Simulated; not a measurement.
Program: an electronic-structure code. Geometries: PBE0-D4/def2-TZVP. ΔE: electronic, gas phase. CCSD(T)/CBS adds triple-zeta CCSD(T) − MP2 to the extrapolated MP2 energy (def2 sets, frozen cores). This one scheme is used for every species. DFT in def2-TZVPP. B3LYP here is the variant with VWN-RPA as its local correlation; programs differ in this. HSE06 is defined as in plane-wave codes. For Ga outer-core shells are correlated without core-valence functions, which leaves a few kJ/mol of doubt a bond. Scalar relativity is left out up to krypton.

`[SiH3][GaH2]` + `CNC` → `C[N](C)[GaH2]` + SiH₄  (cleavage of the Ga–Si bond)

`[SiH3][GaH2]`:

Cartesian coordinates in Å:
```
Si 0.593 -0.706 0.471
Ga -0.821 0.924 -0.613
H 0.663 -1.974 -0.307
H 0.146 -1.034 1.853
H 1.979 -0.161 0.562
H -0.758 1.113 -2.173
H -1.802 1.838 0.208
```

`CNC`:

```xyz
10

C     1.047    0.262   -0.543
N     0.238    0.163    0.649
C    -1.143   -0.152    0.363
H     2.089    0.444   -0.272
H     0.709    1.112   -1.144
H     1.008   -0.633   -1.188
H     0.626   -0.533    1.271
H    -1.598    0.675   -0.189
H    -1.699   -0.272    1.294
H    -1.278   -1.066   -0.242
```

`C[N](C)[GaH2]`:

Cartesian coordinates in Å:
```
C 0.587 -1.001 0.785
N 0.025 0.068 0.001
C -1.082 -0.358 -0.815
Ga 0.647 1.779 0.039
H 1.422 -0.641 1.389
H -0.158 -1.439 1.465
H 0.959 -1.817 0.147
H -1.900 -0.768 -0.204
H -0.782 -1.146 -1.522
H -1.481 0.477 -1.393
H 1.858 2.047 0.988
H -0.094 2.799 -0.882
```

SiH₄:

Z-matrix (Å, degrees):
```
Si
H 1 1.485
H 1 1.485 2 109.5
H 1 1.485 2 109.5 3 -120.0
H 1 1.485 2 109.5 3 120.0
```

| level | ΔE (kcal/mol) | difference from CCSD(T)/CBS |
| --- | --- | --- |
| LDA (SPW92) | -10.6 | 0.8 |
| PBE-D4 | -8.1 | 3.3 |
| revPBE-D4 | -8.7 | 2.7 |
| BLYP-D4 | -11.3 | 0.1 |
| CAM-B3LYP-D4 | -11.0 | 0.4 |
| PBE | -7.2 | 4.2 |
| revPBE | -5.9 | 5.5 |
| r2SCAN | -9.7 | 1.7 |
| B3LYP | -8.8 | 2.6 |
| HSE06 | -6.6 | 4.8 |
| CAM-B3LYP | -10.1 | 1.3 |
| RPA@PBE/def2-TZVPP | -12.4 | -1.0 |
| HF/def2-TZVPP | -8.1 | 3.3 |
| SCS-MP2/def2-TZVPP | -13.4 | -2.0 |
| CCSD/def2-TZVPP | -10.9 | 0.5 |
| MP2/CBS(def2) | -13.5 | -2.1 |
| CCSD(T)/CBS | -11.4 | 0 |

Largest T1 diagnostic among the species: 0.015.

Leaving LDA and LC-ωPBE aside and taking each functional with its dispersion term where it has one, the values, not all of them listed here, spread over 4.0 kcal/mol, from BLYP-D4 to HSE06-D4. LDA lies −3.4 kcal/mol from PBE without D4. In def2-TZVPP, CCSD(T) changes the Hartree–Fock value by −3.7 kcal/mol (the triples alone add −0.9 kcal/mol) and MP2 changes it by −5.9 kcal/mol.

CCSD(T)/CBS has its own doubt, a few kJ/mol and more with outer-core shells, so smaller differences from it don't rank the levels.

Wall times of runs on species here (5 to 12 atoms): BLYP-D4/def2-TZVPP single point (4 runs), 0.5 to 2.7 s each; PBE-D4/def2-TZVPP single point (4 runs), 0.6 to 3.1 s each; CAM-B3LYP-D4/def2-TZVPP single point (4 runs), 0.6 to 3.7 s each; B3LYP-D4/def2-TZVPP single point (4 runs), 0.65 to 4.9 s each; PBE0-D4/def2-TZVP relaxation (4 runs), 2 to 25 s each; PBE0-D4/def2-TZVP vibrational analysis (4 runs), 9 s to 2.8 min each. They ran on 2 to 4 threads of Arm Neoverse V1 (where recorded). Some hosts were shared, and the program was a development build.
